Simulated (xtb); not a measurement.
H₃Si₂, doublet, from a rough starting geometry.

xtb was given this input:
```
$ xtb mol.xyz --gfn 2 --uhf 1 --opt vtight --json

# file mol.xyz
5

Si     2.20201082    -0.05427384     0.07397145
Si    -0.08571464     0.00527864    -0.10369663
H     -0.74040543     1.34251598    -0.21229753
H     -0.56565725    -0.38867158     1.24690831
H     -0.82675121    -0.87607152    -1.03678625
```

What does this run give for the dipole moment, total energy at the end of the optimisation?


| Quantity | Result |
|---|---|
| dipole moment | 1.60 D |
| total energy at the end of the optimisation | -4.8817 Eh |
